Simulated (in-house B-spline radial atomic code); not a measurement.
Orbital energies and mean radii along the 71-electron series, configuration [Xe] 4f14 5d3. The effective charge is n√(-2ε), a non-relativistic measure. Computed with an all-electron radial atomic-structure program (B-spline basis): non-relativistic Hartree-Fock, average of the configuration, point nuclei.

This level leaves out relativity, spin-orbit splitting included, which matters for heavy ions.

```json
{"ion": "Cm25+", "Z": "96", "energy of 4p (Eh)": "-66.429", "mean radius of 4p (bohr)": "0.34073", "energy of 4d (Eh)": "-56.417", "mean radius of 4d (bohr)": "0.33515", "effective charge of 4p": "46.106"}
{"ion": "Bk26+", "Z": "97", "energy of 4p (Eh)": "?", "mean radius of 4p (bohr)": "?", "energy of 4d (Eh)": "?", "mean radius of 4d (bohr)": "?", "effective charge of 4p": "?"}
{"ion": "Cf27+", "Z": "98", "energy of 4p (Eh)": "-72.528", "mean radius of 4p (bohr)": "0.33104", "energy of 4d (Eh)": "-62.148", "mean radius of 4d (bohr)": "0.32472", "effective charge of 4p": "48.176"}
{"ion": "Es28+", "Z": "99", "energy of 4p (Eh)": "?", "mean radius of 4p (bohr)": "?", "energy of 4d (Eh)": "?", "mean radius of 4d (bohr)": "?", "effective charge of 4p": "?"}
{"ion": "Fm29+", "Z": "100", "energy of 4p (Eh)": "?", "mean radius of 4p (bohr)": "?", "energy of 4d (Eh)": "?", "mean radius of 4d (bohr)": "?", "effective charge of 4p": "?"}
{"ion": "Md30+", "Z": "101", "energy of 4p (Eh)": "-82.164", "mean radius of 4p (bohr)": "0.31748", "energy of 4d (Eh)": "-71.228", "mean radius of 4d (bohr)": "0.31022", "effective charge of 4p": "51.276"}
{"ion": "No31+", "Z": "102", "energy of 4p (Eh)": "-85.505", "mean radius of 4p (bohr)": "0.31319", "energy of 4d (Eh)": "-74.384", "mean radius of 4d (bohr)": "0.30567", "effective charge of 4p": "52.308"}
{"ion": "Lr32+", "Z": "103", "energy of 4p (Eh)": "-88.91", "mean radius of 4p (bohr)": "0.30902", "energy of 4d (Eh)": "-77.604", "mean radius of 4d (bohr)": "0.30126", "effective charge of 4p": "53.34"}
{"ion": "Rf33+", "Z": "104", "energy of 4p (Eh)": "-92.38", "mean radius of 4p (bohr)": "0.30496", "energy of 4d (Eh)": "-80.888", "mean radius of 4d (bohr)": "0.29696", "effective charge of 4p": "54.371"}
{"ion": "Db34+", "Z": "105", "energy of 4p (Eh)": "-95.914", "mean radius of 4p (bohr)": "0.30099", "energy of 4d (Eh)": "-84.236", "mean radius of 4d (bohr)": "0.29279", "effective charge of 4p": "55.401"}
{"ion": "Sg35+", "Z": "106", "energy of 4p (Eh)": "-99.512", "mean radius of 4p (bohr)": "0.29713", "energy of 4d (Eh)": "-87.648", "mean radius of 4d (bohr)": "0.28874", "effective charge of 4p": "56.43"}
```

(1) Fill in the row of Bk26+.

(2) Fill in the row of Es28+.

(3) Fill in the row of Fm29+.

(4) How does the screening of 4p change?

## Answers

(1) energy of 4p (Eh): -69.446; mean radius of 4p (bohr): 0.33582; energy of 4d (Eh): -59.25; mean radius of 4d (bohr): 0.32985; effective charge of 4p: 47.141.

(2) energy of 4p (Eh): -75.676; mean radius of 4p (bohr): 0.3264; energy of 4d (Eh): -65.11; mean radius of 4d (bohr): 0.31974; effective charge of 4p: 49.21.

(3) energy of 4p (Eh): -78.888; mean radius of 4p (bohr): 0.32188; energy of 4d (Eh): -68.137; mean radius of 4d (bohr): 0.31491; effective charge of 4p: 50.243.

(4) Z less the effective charge goes from 49.89 at Z = 96 to 49.57 at Z = 106.

Run times: 11 timed runs behind this took 0.07 to 0.13 s of wall time each (median 0.12 s), on one thread (processor not recorded).
